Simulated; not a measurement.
A made-up structure of C2H2BS, doublet:

C1  (-0.448, 1.148, 0.096)
B2  (0.061, -0.158, -0.013)
C3  (0.573, -1.469, -0.123)
S4  (1.133, -2.904, -0.244)
H5  (-1.453, 1.412, -0.219)
H6  (0.279, -0.386, 1.093)
(Å)

It is relaxed with PBE-D4/def2-SVP and then PBE0-D4/def2-TZVP. Atoms count as bonded within 1.22 times the sum of their covalent radii (H–H: 0.88 Å). The end point is not checked to be a true minimum.

Does its bonding change? (A judgement: the text doesn't fix the answer.)

The calculation gives: Yes. Formed: C1–C3; broken: none.

Where it ends: The first stage lowers the energy by 3.31 eV in 20 steps. It ends as C₂H₂BS ([S][C]1[BH][CH]1):
C1  (-0.469, 0.241, -0.215)
B2  (0.264, -0.082, 0.964)
C3  (0.160, -0.974, -0.285)
S4  (0.561, -2.354, -1.032)
H5  (-1.096, 0.806, -0.889)
H6  (0.725, 0.008, 2.046)
(Å)

Labels in which every atom is bracketed show which atoms are joined, not bond orders.

For scale, one of the runs: PBE0-D4/def2-TZVP relaxation, 142 basis functions, launched by `dft run in.yaml --threads 2 --pin off --events-out ev --progress --plain --max-ram 4352MiB`. Hardware: 2 CPU threads of an Arm Neoverse V1, shared host. Wall time about 32 s.
